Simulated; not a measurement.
Values are calculated unless marked as measured or tabulated.
All-electron atom: Be3+ in 1s1.

Level of theory: non-relativistic Kohn-Sham, r2SCAN, spin-unpolarised, spherical densities, point nucleus; meta-GGA in the generalised Kohn-Sham scheme; without spin polarisation the odd electron is poorly described (a radial shooting solver on a logarithmic mesh with Libxc functionals).

Energy parts (eV):
part                    energy
total                 -211.166
kinetic                210.684
electron-nucleus      -428.299
Hartree                 33.345
exchange-correlation   -26.896

Orbitals (lengths in bohr, moments of r in powers of bohr; r(90%) holds 90 % of the orbital's charge):
| orbital | occ. | eigenvalue (eV) | <r> | r(90%) |
|---|---|---|---|---|
| 1s | 1 | -186.8699 | 0.3832 | 0.682 |

The highest occupied level is 1s at -186.87 eV. Virial ratio -V/T = 2.00229.

The calculation behind this took 0.02 s of wall time on one thread (processor not recorded).
